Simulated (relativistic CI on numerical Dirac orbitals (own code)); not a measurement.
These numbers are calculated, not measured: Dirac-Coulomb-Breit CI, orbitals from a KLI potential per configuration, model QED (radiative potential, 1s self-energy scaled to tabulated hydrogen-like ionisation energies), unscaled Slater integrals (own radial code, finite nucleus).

The strongest absorption lines from the ground level of an ion, among the configurations computed and to levels below about 730 eV (vacuum wavelength in nm, gf): 3.2954 (10), 3.3178 (5.5), 3.3568 (0.56), 3.4560 (0.64), 3.4935 (7.4), 4.0219 (0.34), 4.0526 (0.76), 4.1227 (0.31).

Question: Which ion is it?
A. Bk LI
B. Ac XLIII
C. At XXXIX
D. Tl XXXV

Answer: B. Ac XLIII has 47 electrons and the ground level 4s²4p⁶4d¹⁰4f ²F°5/2; the strongest line goes to 4s²4p⁶4d⁹4f² ²F5/2. The pattern of lines fixes the number of electrons, and along that sequence the line energies rise steadily with the charge (about as its square where n changes within one kind of shell, about linearly where n is kept but much faster in heavy ions where fine structure, which grows about as Z⁴, sets the gap, and irregularly where shells cross), which fixes Z. Configurations outside the model, such as inner-shell arrays, can give stronger lines. At this charge energies of transitions that change n are usually good to better than 1 %, and those within a shell (Δn = 0) to a few per cent.

LS names give the leading component of a level, which can be under half, so a name can repeat, a term be missing and a line seem to break the LS rules.

The run behind this took 1.2 s (wall time) on one thread (processor not recorded).
